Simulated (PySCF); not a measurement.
PySCF input file for C2H9ClOSi2, SMILES [Si@@H]([SiH2]C)(OC)Cl, PBE0/def2-TZVP. Geometry optimised at r2SCAN-D4/def2-SVP. The structure was generated by enumeration; whether it is a known compound was not checked. One conformer was computed; it need not be the lowest.

```python
import numpy as np
from pyscf import gto, scf, dft, lo
from pyscf.data import radii
from pyscf.prop.polarizability import rks as pol

mol = gto.M(
    atom='''
    C     2.96672964   -0.18149711   -0.80639804
    O     1.74675916   -0.71668173   -0.32730491
    Si    0.26573282   -0.00940819   -0.55590340
    Cl    0.22806086    1.86977560    0.37830110
    Si   -1.36574938   -1.30882199    0.49672460
    C    -2.97972806   -0.33977847    0.55242139
    H     3.19745837    0.78189671   -0.31859476
    H     3.77204553   -0.89448847   -0.57579324
    H     2.94034390   -0.02367378   -1.90062445
    H     0.05583953    0.27835762   -2.01010180
    H    -0.86691073   -1.59843607    1.87686697
    H    -1.53567210   -2.60785751   -0.22776859
    H    -3.36917825   -0.15680618   -0.46139340
    H    -3.74975016   -0.88477157    1.12055203
    H    -2.81706164    0.63592424    1.03654097
    ''',
    basis='def2-TZVP',
    charge=0,
    spin=0,
    max_memory=1600,
    verbose=4,
)
mf = dft.RKS(mol, xc='pbe0').density_fit(auxbasis='def2-universal-jkfit')
mf.grids.level = 3
mf.conv_tol = 1e-10
mf.max_cycle = 100
mf.kernel()
mf.analyze()

# [left out here: the lines that compute and print the populations, bond orders and multipoles]
```

Output:

```
PySCF version 2.14.0

[INPUT] verbose = 4
[INPUT] num. atoms = 15
[INPUT] num. electrons = 74
[INPUT] charge = 0
[INPUT] spin (= nelec alpha-beta = 2S) = 0
[INPUT] symmetry False subgroup None
[INPUT] Mole.unit = angstrom
[INPUT] Symbol           X                Y                Z      unit          X                Y                Z       unit  Magmom
[INPUT]  1 C      2.966729640000  -0.181497110000  -0.806398040000 AA    5.606306505230  -0.342979830300  -1.523871442986 Bohr   0.0
[INPUT]  2 O      1.746759160000  -0.716681730000  -0.327304910000 AA    3.300896417975  -1.354332188179  -0.618516639125 Bohr   0.0
[INPUT]  3 Si     0.265732820000  -0.009408190000  -0.555903400000 AA    0.502162252108  -0.017778902428  -1.050505177715 Bohr   0.0
[INPUT]  4 Cl     0.228060860000   1.869775600000   0.378301100000 AA    0.430972565133   3.533363798394   0.714885471622 Bohr   0.0
[INPUT]  5 Si    -1.365749380000  -1.308821990000   0.496724600000 AA   -2.580892282995  -2.473315106908   0.938673453334 Bohr   0.0
[INPUT]  6 C     -2.979728060000  -0.339778470000   0.552421390000 AA   -5.630869959082  -0.642088251324   1.043925132452 Bohr   0.0
[INPUT]  7 H      3.197458370000   0.781896710000  -0.318594760000 AA    6.042320613998   1.477570639598  -0.602056841122 Bohr   0.0
[INPUT]  8 H      3.772045530000  -0.894488470000  -0.575793240000 AA    7.128132981090  -1.690338229881  -1.088091527976 Bohr   0.0
[INPUT]  9 H      2.940343900000  -0.023673780000  -1.900624450000 AA    5.556444683036  -0.044736960533  -3.591659676152 Bohr   0.0
[INPUT] 10 H      0.055839530000   0.278357620000  -2.010101800000 AA    0.105521418624   0.526019666486  -3.798541884495 Bohr   0.0
[INPUT] 11 H     -0.866910730000  -1.598436070000   1.876866970000 AA   -1.638223854147  -3.020606399926   3.546764545542 Bohr   0.0
[INPUT] 12 H     -1.535672100000  -2.607857510000  -0.227768590000 AA   -2.901999686136  -4.928136465790  -0.430420254878 Bohr   0.0
[INPUT] 13 H     -3.369178250000  -0.156806180000  -0.461393400000 AA   -6.366824157341  -0.296320734839  -0.871907161682 Bohr   0.0
[INPUT] 14 H     -3.749750160000  -0.884771570000   1.120552030000 AA   -7.086000837944  -1.671975950101   2.117536445025 Bohr   0.0
[INPUT] 15 H     -2.817061640000   0.635924240000   1.036540970000 AA   -5.323474975618   1.201722649572   1.958778550191 Bohr   0.0

nuclear repulsion = 446.546109580563
number of shells = 108
number of NR pGTOs = 399
number of NR cGTOs = 258
basis = def2-TZVP
ecp = {}


[settings echo left out]
init E= -1195.79240126037
  HOMO = -0.300789500638565  LUMO = -0.0607334831783121  gap/eV = 6.53226
cycle= 1 E= -1195.54905751698  delta_E= 0.243  |g|= 0.722  |ddm|= 2.76
  HOMO = -0.190243208551335  LUMO = -0.00772994870702006  gap/eV = 4.96644
cycle= 2 E= -1195.38435031611  delta_E= 0.165  |g|= 1.18  |ddm|= 1.19
  HOMO = -0.283924161104296  LUMO = -0.00856136700347688  gap/eV = 7.49300
cycle= 3 E= -1195.64621905408  delta_E= -0.262  |g|= 0.129  |ddm|= 0.82
  HOMO = -0.289011787403452  LUMO = -0.00999242425285338  gap/eV = 7.59250
cycle= 4 E= -1195.64914872089  delta_E= -0.00293  |g|= 0.0515  |ddm|= 0.119
  HOMO = -0.290790487041878  LUMO = -0.0111675876825575  gap/eV = 7.60893
cycle= 5 E= -1195.64976390423  delta_E= -0.000615  |g|= 0.00803  |ddm|= 0.0403
  HOMO = -0.289823301734036  LUMO = -0.0103838518253978  gap/eV = 7.60393
cycle= 6 E= -1195.64977949617  delta_E= -1.56e-05  |g|= 0.00265  |ddm|= 0.00849
  HOMO = -0.290045589535791  LUMO = -0.0105213083822475  gap/eV = 7.60624
cycle= 7 E= -1195.64978106955  delta_E= -1.57e-06  |g|= 0.000415  |ddm|= 0.00243
  HOMO = -0.290017329966058  LUMO = -0.0105021371626102  gap/eV = 7.60600
cycle= 8 E= -1195.64978111397  delta_E= -4.44e-08  |g|= 0.00014  |ddm|= 0.00047
  HOMO = -0.290021211411312  LUMO = -0.0105057017373242  gap/eV = 7.60600
cycle= 9 E= -1195.64978111861  delta_E= -4.65e-09  |g|= 4.08e-05  |ddm|= 0.000111
  HOMO = -0.290022118151996  LUMO = -0.0105049016998338  gap/eV = 7.60605
cycle= 10 E= -1195.64978111901  delta_E= -3.95e-10  |g|= 8.84e-06  |ddm|= 4.01e-05
  HOMO = -0.290022852249349  LUMO = -0.0105056438790723  gap/eV = 7.60605
cycle= 11 E= -1195.64978111903  delta_E= -1.8e-11  |g|= 2.21e-06  |ddm|= 9.19e-06
  HOMO = -0.290022512241175  LUMO = -0.0105052923415868  gap/eV = 7.60605
Extra cycle  E= -1195.64978111903  delta_E= -2.27e-13  |g|= 2.16e-06  |ddm|= 3.67e-06
converged SCF energy = -1195.64978111903
**** SCF Summaries ****
Total Energy =                       -1195.649781119026784
Nuclear Repulsion Energy =             446.546109580563268
One-electron Energy =                -2540.157060630610886
Two-electron Energy =                  897.961169931020777
Two-electron Coulomb Energy =          990.367292022788547
DFT Exchange-Correlation Energy =      -92.406122091767713
HOMO-LUMO gap [eV] =                     7.606050969924923
**** MO energy ****
MO #1   energy= -101.690458392168  occ= 2
MO #2   energy= -66.2897786945854  occ= 2
MO #3   energy= -66.2403512090332  occ= 2
[...]
pop of  2 Si 4f+3         0.00097
pop of  3 Cl 1s           1.99999
pop of  3 Cl 2s           1.99975
pop of  3 Cl 3s           1.87018
pop of  3 Cl 4s           0.00149
pop of  3 Cl 5s           0.00018
pop of  3 Cl 2px          1.99994
pop of  3 Cl 2py          1.99993
pop of  3 Cl 2pz          1.99994
pop of  3 Cl 3px          1.92272
pop of  3 Cl 3py          1.64679
pop of  3 Cl 3pz          1.86686
pop of  3 Cl 4px          0.00156
pop of  3 Cl 4py          0.00180
pop of  3 Cl 4pz          0.00201
pop of  3 Cl 5px          0.00017
pop of  3 Cl 5py          0.00059
pop of  3 Cl 5pz          0.00028
pop of  3 Cl 6px          0.00012
pop of  3 Cl 6py          0.00013
pop of  3 Cl 6pz          0.00014
pop of  3 Cl 3dxy         0.00284
pop of  3 Cl 3dyz         0.00641
pop of  3 Cl 3dz^2        0.00203
pop of  3 Cl 3dxz         0.00072
pop of  3 Cl 3dx2-y2      0.00577
pop of  3 Cl 4dxy         0.00036
pop of  3 Cl 4dyz         0.00043
pop of  3 Cl 4dz^2        0.00018
pop of  3 Cl 4dxz         0.00013
pop of  3 Cl 4dx2-y2      0.00031
pop of  3 Cl 4f-3         0.00032
pop of  3 Cl 4f-2         0.00013
pop of  3 Cl 4f-1         0.00023
pop of  3 Cl 4f+0         0.00020
pop of  3 Cl 4f+1         0.00001
pop of  3 Cl 4f+2         0.00044
pop of  3 Cl 4f+3         0.00019
pop of  4 Si 1s           1.99999
pop of  4 Si 2s           1.99972
pop of  4 Si 3s           1.08833
pop of  4 Si 4s           0.00253
pop of  4 Si 5s           0.00021
pop of  4 Si 2px          1.99988
pop of  4 Si 2py          1.99988
pop of  4 Si 2pz          1.99988
pop of  4 Si 3px          0.77552
pop of  4 Si 3py          0.82907
pop of  4 Si 3pz          0.86780
pop of  4 Si 4px          0.00798
pop of  4 Si 4py          0.00763
pop of  4 Si 4pz          0.00725
pop of  4 Si 5px          0.00061
pop of  4 Si 5py          0.00036
pop of  4 Si 5pz          0.00031
pop of  4 Si 6px          0.00004
pop of  4 Si 6py          0.00004
pop of  4 Si 6pz          0.00003
pop of  4 Si 3dxy         0.00752
pop of  4 Si 3dyz         0.00681
pop of  4 Si 3dz^2        0.00488
pop of  4 Si 3dxz         0.00659
pop of  4 Si 3dx2-y2      0.00397
pop of  4 Si 4dxy         0.00102
pop of  4 Si 4dyz         0.00137
pop of  4 Si 4dz^2        0.00164
pop of  4 Si 4dxz         0.00115
pop of  4 Si 4dx2-y2      0.00204
pop of  4 Si 4f-3         0.00095
pop of  4 Si 4f-2         0.00050
pop of  4 Si 4f-1         0.00026
pop of  4 Si 4f+0         0.00069
pop of  4 Si 4f+1         0.00050
pop of  4 Si 4f+2         0.00025
pop of  4 Si 4f+3         0.00021
pop of  5 C 1s            1.99990
pop of  5 C 2s            1.07996
pop of  5 C 3s            0.00153
pop of  5 C 4s            0.00251
pop of  5 C 5s            0.00015
pop of  5 C 2px           1.18457
pop of  5 C 2py           1.16087
pop of  5 C 2pz           1.14046
pop of  5 C 3px           0.00192
pop of  5 C 3py           0.00130
pop of  5 C 3pz           0.00158
pop of  5 C 4px           0.00043
pop of  5 C 4py           0.00051
pop of  5 C 4pz           0.00039
pop of  5 C 3dxy          0.00107
pop of  5 C 3dyz          0.00079
pop of  5 C 3dz^2         0.00121
pop of  5 C 3dxz          0.00039
pop of  5 C 3dx2-y2       0.00038
pop of  5 C 4dxy          0.00019
pop of  5 C 4dyz          0.00016
pop of  5 C 4dz^2         0.00006
pop of  5 C 4dxz          0.00044
pop of  5 C 4dx2-y2       0.00041
pop of  5 C 4f-3          0.00064
pop of  5 C 4f-2          0.00036
pop of  5 C 4f-1          0.00006
pop of  5 C 4f+0          0.00052
pop of  5 C 4f+1          0.00042
pop of  5 C 4f+2          0.00014
pop of  5 C 4f+3          0.00003
pop of  6 H 1s            0.87830
pop of  6 H 2s            0.00479
pop of  6 H 3s            0.00255
pop of  6 H 2px           0.00017
pop of  6 H 2py           0.00072
pop of  6 H 2pz           0.00031
pop of  7 H 1s            0.86397
pop of  7 H 2s            0.00527
pop of  7 H 3s            0.00253
pop of  7 H 2px           0.00045
pop of  7 H 2py           0.00044
pop of  7 H 2pz           0.00012
pop of  8 H 1s            0.88656
pop of  8 H 2s            0.00447
pop of  8 H 3s            0.00242
pop of  8 H 2px           0.00015
pop of  8 H 2py           0.00009
pop of  8 H 2pz           0.00093
pop of  9 H 1s            1.10250
pop of  9 H 2s            0.00412
pop of  9 H 3s            0.00140
pop of  9 H 2px           0.00023
pop of  9 H 2py           0.00040
pop of  9 H 2pz           0.00399
pop of  10 H 1s           1.06797
pop of  10 H 2s           0.00355
pop of  10 H 3s           0.00050
pop of  10 H 2px          0.00038
pop of  10 H 2py          0.00014
pop of  10 H 2pz          0.00284
pop of  11 H 1s           1.07456
pop of  11 H 2s           0.00308
pop of  11 H 3s           0.00057
pop of  11 H 2px          0.00009
pop of  11 H 2py          0.00253
pop of  11 H 2pz          0.00077
pop of  12 H 1s           0.86096
pop of  12 H 2s           0.00392
pop of  12 H 3s           0.00216
pop of  12 H 2px          0.00019
pop of  12 H 2py          0.00007
pop of  12 H 2pz          0.00052
pop of  13 H 1s           0.85783
pop of  13 H 2s           0.00398
pop of  13 H 3s           0.00217
pop of  13 H 2px          0.00040
pop of  13 H 2py          0.00018
pop of  13 H 2pz          0.00018
pop of  14 H 1s           0.85448
pop of  14 H 2s           0.00408
pop of  14 H 3s           0.00228
pop of  14 H 2px          0.00010
pop of  14 H 2py          0.00055
pop of  14 H 2pz          0.00014
 [note: PySCF takes these on meta-Lowdin orbitals]
 ** Mulliken atomic charges  **
charge of    0C =     -0.12156
charge of    1O =     -0.60407
charge of    2Si =      0.78972
charge of    3Cl =     -0.33526
charge of    4Si =      0.37260
charge of    5C =     -0.58336
charge of    6H =      0.11316
charge of    7H =      0.12721
charge of    8H =      0.10537
charge of    9H =     -0.11264
charge of   10H =     -0.07538
charge of   11H =     -0.08160
charge of   12H =      0.13218
charge of   13H =      0.13526
charge of   14H =      0.13837
Dipole moment(X, Y, Z, Debye): -0.20581, -0.53694, -0.88128
Mulliken charges [-0.2245 -0.3383  0.4464 -0.2723  0.1123 -0.5028  0.1319  0.1357  0.1197
 -0.0359 -0.0052 -0.0167  0.1451  0.1483  0.1562] spin [0. 0. 0. 0. 0. 0. 0. 0. 0. 0. 0. 0. 0. 0. 0.]
lowdin charges [-0.3661  0.05   -0.1968  0.1758  0.1605 -0.4762  0.1087  0.1128  0.1066
 -0.0367 -0.016  -0.0226  0.1326  0.1323  0.135 ] spin [0. 0. 0. 0. 0. 0. 0. 0. 0. 0. 0. 0. 0. 0. 0.]
meta_lowdin charges [-0.1216 -0.6041  0.7897 -0.3353  0.3726 -0.5834  0.1132  0.1272  0.1054
 -0.1126 -0.0754 -0.0816  0.1322  0.1353  0.1384] spin [0. 0. 0. 0. 0. 0. 0. 0. 0. 0. 0. 0. 0. 0. 0.]
IAO charges [-0.2051 -0.6369  0.8767 -0.3564  0.4769 -0.7188  0.1405  0.1576  0.1321
 -0.146  -0.1019 -0.1094  0.1605  0.1635  0.1668] spin [0. 0. 0. 0. 0. 0. 0. 0. 0. 0. 0. 0. 0. 0. 0.]
bond order C1-O2: Mayer 0.950, Wiberg (Lowdin) 1.508
bond order C1-Si3: Mayer 0.048, Wiberg (Lowdin) 0.204
bond order O2-Si3: Mayer 1.213, Wiberg (Lowdin) 1.585
bond order Si3-Cl4: Mayer 1.080, Wiberg (Lowdin) 1.733
bond order Si3-Si5: Mayer 0.939, Wiberg (Lowdin) 1.058
bond order Si5-C6: Mayer 1.007, Wiberg (Lowdin) 1.260
bond order C1-H7: Mayer 0.966, Wiberg (Lowdin) 0.938
bond order C1-H8: Mayer 0.967, Wiberg (Lowdin) 0.940
bond order C1-H9: Mayer 0.970, Wiberg (Lowdin) 0.937
bond order Si3-H10: Mayer 0.908, Wiberg (Lowdin) 0.915
bond order Si5-H11: Mayer 0.945, Wiberg (Lowdin) 0.916
bond order Si5-H12: Mayer 0.943, Wiberg (Lowdin) 0.921
bond order C6-H13: Mayer 0.947, Wiberg (Lowdin) 0.903
bond order C6-H14: Mayer 0.945, Wiberg (Lowdin) 0.901
bond order C6-H15: Mayer 0.943, Wiberg (Lowdin) 0.899
dipole / D [-0.2058 -0.5369 -0.8813] traceless quadrupole (Buckingham) / D A [[ 9.5514  1.6846 -3.5936]
 [ 1.6846 -8.0909 -0.0993]
 [-3.5936 -0.0993 -1.4605]]
ESP charges [-0.2523 -0.2452  0.1924 -0.1621  0.4001 -0.6725  0.1286  0.134   0.1259
 -0.0226 -0.0861 -0.0933  0.1849  0.1903  0.1778]
Isotropic polarizability 94.2901724299
Polarizability anisotropy 20.1858791598
 [note: both in bohr^3. This anisotropy is taken from the diagonal elements only, so it depends on the axes; with the off-diagonal elements (xy 4.47, xz -7.97, yz 0.63) the rotationally invariant anisotropy is larger]
```

The run converged.
